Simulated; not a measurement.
The numbers below are computed, except where a source is named.
Cn, 112 electrons, occupied as [Rn] 5f14 6d9 7s2 7p1 (a chosen configuration; the ground configuration is not known). Code: a radial shooting solver on a logarithmic mesh with Libxc functionals. Model: non-relativistic Kohn-Sham, TPSS, spin-polarised, spherical densities, point nucleus; open shells are filled with parallel spins first (spin-orbit coupling, left out, can overturn this in heavy ions); meta-GGA in the generalised Kohn-Sham scheme; relativity is left out, which matters for an element this heavy.

Normalised radial functions P(r) = r R(r), r in bohr:

| r | 6p down | 7p up | 7p down |
|---|---|---|---|
| 0.001965 | 0.0058 | 0.0015 | 0.0014 |
| 0.003227 | 0.0145 | 0.0037 | 0.0035 |
| 0.005299 | 0.0347 | 0.0087 | 0.0084 |
| 0.008702 | 0.0766 | 0.0193 | 0.0185 |
| 0.01429 | 0.1470 | 0.0371 | 0.0354 |
| 0.02328 | 0.2155 | 0.0543 | 0.0519 |
| 0.03823 | 0.1664 | 0.0419 | 0.0400 |
| 0.06277 | -0.1195 | -0.0302 | -0.0289 |
| 0.1031 | -0.2886 | -0.0726 | -0.0693 |
| 0.1693 | 0.2260 | 0.0575 | 0.0550 |
| 0.278 | 0.2211 | 0.0534 | 0.0510 |
| 0.4528 | -0.5924 | -0.1477 | -0.1411 |
| 0.7436 | 0.3372 | 0.1040 | 0.0995 |
| 1.221 | 1.0696 | 0.1797 | 0.1709 |
| 2.005 | 0.4102 | -0.2876 | -0.2753 |
| 3.293 | 0.0383 | -0.5525 | -0.5303 |
| 5.364 | 0.0006 | -0.3632 | -0.3806 |
| 8.809 | 0.0000 | -0.1014 | -0.1181 |
| 14.47 | 0.0000 | -0.0089 | -0.0126 |

6p down: eigenvalue -57.299 eV, 4 radial nodes at r = 0.0529, 0.143, 0.313, 0.664 bohr, <r> = 1.26 bohr, 90 % of the charge inside 1.79 bohr. 7p up: eigenvalue -2.755 eV, 5 radial nodes at r = 0.0529, 0.143, 0.311, 0.648, 1.52 bohr, <r> = 4.09 bohr, 90 % of the charge inside 6.18 bohr. 7p down (empty): eigenvalue -2.068 eV, 5 radial nodes at r = 0.0529, 0.143, 0.311, 0.648, 1.52 bohr, <r> = 4.28 bohr, 90 % of the charge inside 6.54 bohr.

Time and hardware: the calculation behind this took 0.38 s on one thread (processor not recorded).
